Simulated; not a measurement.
Ir+, 76 electrons, occupied as [Kr] 4d10 4f14 5s2 5p(1/2: 2, 3/2: 3) 5d(3/2: 4, 5/2: 3) 6s2 (not the ground configuration).

Calculated with a radial shooting solver on a logarithmic mesh with Libxc functionals: Dirac Kohn-Sham, relativistic LDA (MacDonald-Vosko exchange, VWN5 correlation), spin-unpolarised, spherical densities, finite nucleus; Fermi nuclear charge, rms radius 5.4032 fm.

Energy parts (hartree):
| part | energy |
|---|---|
| total | -17806.8733 |
| kinetic | 20201.1236 |
| electron-nucleus | -44618.4614 |
| Hartree | 6912.5508 |
| exchange-correlation | -302.0863 |

Orbitals (lengths in bohr, moments of r in powers of bohr):
| orbital | occ. | eigenvalue (hartree) | <1/r> | <r^2> | <r^4> | <r> |
|---|---|---|---|---|---|---|
| 1s1/2 | 2 | -2773.104 | 91.69 | 0.0004234 | 4.897e-07 | 0.01752 |
| 2s1/2 | 2 | -485.8046 | 22.46 | 0.006411 | 0.00007192 | 0.07326 |
| 2p1/2 | 2 | -465.9161 | 22.43 | 0.004549 | 0.00004289 | 0.06039 |
| 2p3/2 | 4 | -406.8946 | 18.54 | 0.005739 | 0.00006455 | 0.06866 |
| 3s1/2 | 2 | -114.0627 | 8.251 | 0.04169 | 0.002628 | 0.1906 |
| 3p1/2 | 2 | -105.0498 | 8.171 | 0.03805 | 0.002297 | 0.1806 |
| 3p3/2 | 4 | -92.11387 | 7.157 | 0.04452 | 0.003106 | 0.1958 |
| 3d3/2 | 4 | -76.91713 | 7.061 | 0.03423 | 0.002073 | 0.1707 |
| 3d5/2 | 6 | -74.10478 | 6.825 | 0.03600 | 0.002272 | 0.1754 |
| 4s1/2 | 2 | -24.70331 | 3.486 | 0.2037 | 0.06017 | 0.4246 |
| 4p1/2 | 2 | -20.88328 | 3.379 | 0.2084 | 0.06465 | 0.4277 |
| 4p3/2 | 4 | -17.81333 | 3.024 | 0.2423 | 0.08723 | 0.4615 |
| 4d3/2 | 4 | -11.50831 | 2.820 | 0.2585 | 0.1068 | 0.4724 |
| 4d5/2 | 6 | -10.93525 | 2.737 | 0.2708 | 0.1172 | 0.4837 |
| 4f5/2 | 6 | -2.87676 | 2.337 | 0.3435 | 0.2507 | 0.5300 |
| 4f7/2 | 8 | -2.76176 | 2.304 | 0.3536 | 0.2664 | 0.5375 |
| 5s1/2 | 2 | -4.06559 | 1.399 | 1.068 | 1.661 | 0.9756 |
| 5p1/2 | 2 | -2.84835 | 1.275 | 1.263 | 2.405 | 1.057 |
| 5p3/2 | 3 | -2.33778 | 1.148 | 1.504 | 3.434 | 1.153 |
| 5d3/2 | 4 | -0.71394 | 0.8395 | 2.868 | 14.78 | 1.563 |
| 5d5/2 | 3 | -0.66214 | 0.8087 | 3.083 | 17.19 | 1.620 |
| 6s1/2 | 2 | -0.55377 | 0.4895 | 7.654 | 88.96 | 2.606 |

The highest occupied level is 6s1/2 at -15.069 eV. Summed over all electrons, <r^2> = 55.29 bohr^2, which gives a Langevin (diamagnetic) susceptibility term of -43.8 x 10^-6 cm^3/mol. The electron density at the nucleus is 1.794e+06 e/bohr^3.

Cost: the run behind this needed 0.19 s of wall time on one thread (processor not recorded).
